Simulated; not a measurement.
`B/C=C(/B)CF` + `[OH][AlH][OH]` → `[OH][AlH][O]CF` + `B/C=C/B`  (substitution at a C–C bond)

Isolated molecules relaxed with PBE0-D4/def2-TZVP; ΔE leaves out vibrations. CCSD(T)/CBS adds triple-zeta CCSD(T) − MP2 to the extrapolated MP2 energy (def2 sets, frozen cores). This one scheme is used for every species. Double bonds are as drawn, so ΔE can hold a change between cis and trans. DFT in def2-TZVPP. B3LYP here is the variant with VWN-RPA as its local correlation; programs differ in this. One conformer a species, not always the lowest. Close contacts that the SMILES don't draw, and that count in the energies: F···B 1.81 Å in `B/C=C(/B)CF`.

```json
{"level": "PBE-D4", "ΔE (kJ/mol)": "51.8", "difference from CCSD(T)/CBS": "9.0"}
{"level": "r2SCAN-D4", "ΔE (kJ/mol)": "49.7", "difference from CCSD(T)/CBS": "6.9"}
{"level": "PBE0-D4", "ΔE (kJ/mol)": "46.4", "difference from CCSD(T)/CBS": "3.6"}
{"level": "B3LYP-D4", "ΔE (kJ/mol)": "36.1", "difference from CCSD(T)/CBS": "-6.7"}
{"level": "PBE", "ΔE (kJ/mol)": "48.4", "difference from CCSD(T)/CBS": "5.6"}
{"level": "r2SCAN", "ΔE (kJ/mol)": "48.8", "difference from CCSD(T)/CBS": "6.0"}
{"level": "PBE0", "ΔE (kJ/mol)": "43.6", "difference from CCSD(T)/CBS": "0.8"}
{"level": "B3LYP", "ΔE (kJ/mol)": "30.8", "difference from CCSD(T)/CBS": "-12.0"}
{"level": "HF/def2-TZVPP", "ΔE (kJ/mol)": "0.2", "difference from CCSD(T)/CBS": "-42.6"}
{"level": "MP2/def2-TZVPP", "ΔE (kJ/mol)": "46.8", "difference from CCSD(T)/CBS": "4.0"}
{"level": "SCS-MP2/def2-TZVPP", "ΔE (kJ/mol)": "36.0", "difference from CCSD(T)/CBS": "-6.8"}
{"level": "CCSD/def2-TZVPP", "ΔE (kJ/mol)": "34.6", "difference from CCSD(T)/CBS": "-8.2"}
{"level": "CCSD(T)/def2-TZVPP", "ΔE (kJ/mol)": "40.0", "difference from CCSD(T)/CBS": "-2.8"}
{"level": "HF/def2-QZVPP", "ΔE (kJ/mol)": "0.3", "difference from CCSD(T)/CBS": "-42.5"}
{"level": "MP2/CBS(def2)", "ΔE (kJ/mol)": "49.6", "difference from CCSD(T)/CBS": "6.8"}
{"level": "CCSD/CBS(def2)", "ΔE (kJ/mol)": "37.4", "difference from CCSD(T)/CBS": "-5.4"}
{"level": "CCSD(T)/CBS", "ΔE (kJ/mol)": "42.8", "difference from CCSD(T)/CBS": "0"}
```

Largest T1 diagnostic among the species: 0.013.

From PBE to PBE0 (25 % exact exchange), in def2-TZVPP and without D4, ΔE moves by −4.8 kJ/mol. The D4 term adds +5.3 kJ/mol with B3LYP and +2.8 kJ/mol with PBE0; it sums over pairs of atoms, weighted by their polarisabilities, and B3LYP, whose exchange is more repulsive, gets the larger term.

CCSD(T)/CBS has its own doubt, a few kJ/mol and more with outer-core shells, so smaller differences from it don't rank the levels.

Wall times of runs on species here (6 to 13 atoms): PBE-D4/def2-TZVPP single point (4 runs), 0.45 to 3.1 s each on 2 to 4 threads; B3LYP-D4/def2-TZVPP single point (4 runs), 0.6 to 6.5 s each on 2 to 4 threads; r2SCAN-D4/def2-TZVPP single point (4 runs), 0.75 to 6 s each on 2 to 4 threads; CCSD(T)/def2-QZVPP single point, 23 s on 4 threads; PBE0-D4/def2-TZVP relaxation (4 runs), 2.6 to 61 s each on 2 to 4 threads; PBE0-D4/def2-TZVP vibrational analysis (3 runs), 11 s to 2.4 min each on 2 to 4 threads. They ran on various Arm Neoverse and Intel Xeon processors. The hosts were shared, and the program was a development build.
